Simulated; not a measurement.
Species: Rn. Configuration: [Xe] 4f14 5d10 6p6 7p2 (not the ground configuration). All-electron calculation, Dirac Kohn-Sham, PBE, spin-unpolarised, spherical densities, point nucleus; open shells fill j = l - 1/2 first. Program: a radial shooting solver on a logarithmic mesh with Libxc functionals.

Normalised radial functions P(r) = r R(r) (large component), r in bohr:

r	5d3/2	6d3/2
0.0008086	0.0000	0.0000
0.001131	0.0001	0.0000
0.001571	0.0001	0.0000
0.00218	0.0002	0.0001
0.003051	0.0005	0.0001
0.004236	0.0011	0.0003
0.005927	0.0025	0.0006
0.008228	0.0055	0.0013
0.01142	0.0121	0.0029
0.01598	0.0265	0.0064
0.02219	0.0553	0.0134
0.0308	0.1088	0.0263
0.0431	0.1992	0.0481
0.05983	0.3150	0.0760
0.08306	0.4055	0.0976
0.1162	0.3538	0.0846
0.1613	0.0560	0.0119
0.2258	-0.4002	-0.0978
0.3134	-0.5910	-0.1395
0.4351	-0.1850	-0.0328
0.6088	0.6127	0.1592
0.8452	1.1020	0.2331
1.173	0.9676	0.0793
1.642	0.5035	-0.2242
2.279	0.1609	-0.4739
3.164	0.0280	-0.5388
4.427	0.0021	-0.4363
6.146	0.0001	-0.2749
8.6	0.0000	-0.1130
11.94	0.0000	-0.0281
16.57	0.0000	-0.0035

5d3/2: eigenvalue -61.644 eV, 2 radial nodes at r = 0.168, 0.473 bohr, <r> = 1.05 bohr, 90 % of the charge inside 1.55 bohr. 6d3/2 (empty): eigenvalue -2.770 eV, 3 radial nodes at r = 0.168, 0.462, 1.29 bohr, <r> = 3.95 bohr, 90 % of the charge inside 6.22 bohr.

The run behind this needed 0.2 s of wall time on one thread (processor not recorded).
